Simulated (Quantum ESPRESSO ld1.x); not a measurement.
The numbers below are computed, except where a source is named.
Pa LVI, 36 electrons, occupied as [Kr]. Code: ld1.x of Quantum ESPRESSO 7.5. Model: scalar-relativistic Kohn-Sham, LDA (Slater exchange, VWN5 correlation), spin-polarised, spherical densities, point nucleus.

Normalised radial functions P(r) = r R(r), r in bohr:

```
   r/bohr * 4s, o 4p, + 4d (the largest magnitude, 2.22, reaches the edge; | marks zero, & curves that meet)
 0.001511                             &    *
 0.001937                             &     *
 0.002502                             +o    *
 0.003206                             +o     *
 0.004141                             +o      *
 0.005306                             + o     *
 0.006854                             +  o   *
 0.008784                             +   o *
  0.01135                             +   * o
  0.01454                             |&      o
  0.01863                          *  | +       o
  0.02407                      *      |  +       o
  0.03084                  *          |    +      o
  0.03984                 *           |      +  o
  0.05105                     *       |    o     +
  0.06595                          o  |*             +
  0.08451                  o          |          *    +
   0.1092             o               |             +  *
   0.1399                 o           |     +     *
   0.1807                      +  *   |o
   0.2316        *+                   |                 o
   0.2991  * +                        |                         o
   0.3833        +*                   |                    o
   0.4912                  + *        |          o
   0.6345                          +* |  o
   0.8131                            +&
     1.05                             &
    1.346                             &
```

4s: eigenvalue -3898.6 eV, 3 radial nodes at r = 0.0157, 0.0650, 0.172 bohr, <r> = 0.296 bohr, 90 % of the charge inside 0.419 bohr. 4p: eigenvalue -3534.6 eV, 2 radial nodes at r = 0.0609, 0.177 bohr, <r> = 0.309 bohr, 90 % of the charge inside 0.441 bohr. 4d (empty): eigenvalue -3204.3 eV, 1 radial node at r = 0.160 bohr, <r> = 0.306 bohr, 90 % of the charge inside 0.444 bohr.

The calculation behind this took 0.72 s of wall time on one thread (processor not recorded).
